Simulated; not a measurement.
Reactions of `ClBCl`.

Calculated with an electronic-structure code (gas phase, PBE0-D4/def2-TZVP geometries, no zero-point term in ΔE). CBS: MP2 limit from def2 TZ/QZ plus the TZ coupled-cluster correction, frozen cores. This one scheme is used for every species. Functionals use def2-TZVPP. For Se outer-core shells are correlated without core-valence functions, which leaves a few kJ/mol of doubt a bond. Scalar relativity is left out up to krypton. One conformer a species, not always the lowest. Close contacts that the SMILES don't draw, and that count in the energies: Cl···Al 2.55 Å in `[CH3][Al]([CH3])[O]BCl`.

```csv
reaction,r2SCAN-D4 (kcal/mol),PBE0-D4 (kcal/mol),HF/CBS(def2) (kcal/mol),PBE-D4 (kcal/mol),CCSD(T)/CBS(def2) (kcal/mol)
`ClBCl` + `C=C[SiH](O)[SiH](O)O` → `OB(Cl)Cl` + `C=C[SiH2][SiH](O)O`,-11.2,-11.4,-9.4,-11.6,-9.3
`ClBCl` + `O=CCC(F)(F)F` → `O=CCBCl` + `FC(F)(F)Cl`,28.8,28.8,32.1,27.3,30.8
`ClBCl` + `C=CCCF` → `C=CBCl` + `FCCCl`,22.6,22.4,20.3,22.1,22.1
`ClBCl` + `CCB(C)[SiH3]` → `CB([SiH3])BCl` + `CCCl`,34.7,34.1,33.3,33.4,34.9
`ClBCl` + `CC(=O)O` → `CC(=O)OBCl` + HCl,-2.4,-2.0,-5.7,-1.2,-3.9
`ClBCl` + `[SiH3][SeH]` → `[SiH3][Se]BCl` + HCl,4.0,3.4,7.1,3.2,2.7
`ClBCl` + `[CH3][Al]([CH3])[OH]` → `[CH3][Al]([CH3])[O]BCl` + HCl,-18.4,-17.9,-16.6,-17.2,-18.4
`ClBCl` + `CB[SiH3]` → `CB([SiH3])BCl` + HCl,21.2,20.4,24.3,19.8,21.2
`ClBCl` + `N=C(N)BO` → `N=C(N)BCl` + `OBCl`,-2.6,-2.4,-1.7,-2.5,-2.3
`ClBCl` + `ClCC1CO1` → `ClBC1CO1` + `ClCCl`,30.9,30.6,32.6,29.4,31.0
```

Largest T1 diagnostic: 0.015, for `CC(=O)O`.

Wall-clock times of runs on species here (2 to 16 atoms): PBE-D4/def2-TZVPP single point (27 runs), 0.25 to 7.5 s each on 2 to 4 threads, plus one NVIDIA H100 GPU for 3 of the runs; PBE0-D4/def2-TZVP vibrational analysis (19 runs), 1.5 s to 4.7 min each on 2 to 4 threads. They ran on various AMD EPYC, Arm Neoverse and Intel Xeon processors (where recorded). Some hosts and some GPUs were shared, and the program was a development build.
